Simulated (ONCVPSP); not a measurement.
## PBEsol ONCV dataset for iron (Fe), scalar-relativistic all-electron reference.

```
Element                 : iron (Fe)
Generator               : ONCVPSP 4.0.1
Type                    : optimised norm-conserving Vanderbilt (ONCV)
Functional              : PBEsol
Relativity              : scalar-relativistic
Frozen core             : [Ar]
Valence charge          : 8
Reference configuration : 3d5 (charge +3)
Partial waves           : s scattering state at 0.29 Ha: rc 1.10 bohr, ncon 3, nbas 8, qcut 7.7 1/bohr, 2 projectors, debl 2 Ha; p scattering state at 0.03 Ha: rc 1.35 bohr, ncon 3, nbas 7, qcut 7.3 1/bohr, 3 projectors, debl 2.2 Ha; 3d: rc 1.25 bohr, ncon 5, nbas 10, qcut 11.2 1/bohr, 2 projectors, debl 1 Ha; f scattering state at 0.13 Ha: rc 1.25 bohr, ncon 3, nbas 7, qcut 8 1/bohr, 2 projectors, debl 0.7 Ha
Local potential         : polynomial inside 0.95 bohr (lpopt 2, dvloc0 1 Ha)
Core correction         : Teter function, fcfact 5, rcfact 1.05
```

All-electron outer shells of the reference configuration (PBEsol, scalar-relativistic, ld1.x):

```
shell  level (eV)  outermost node (bohr)  outermost maximum (bohr)
   3d      -43.18                      –                      0.69
```

(1) Does this generation succeed?

Answers

(1) No. ONCVPSP 4.0.1 stopped with "ERROR pspot: first pseudo wave function has node, program will stop": the optimised pseudo-wave of the first projector has a node, so the radial equation cannot be inverted for a potential. It happened in the s channel.

Timing: the ONCVPSP run behind this lasted 0.56 s of wall time on one thread (processor not recorded).
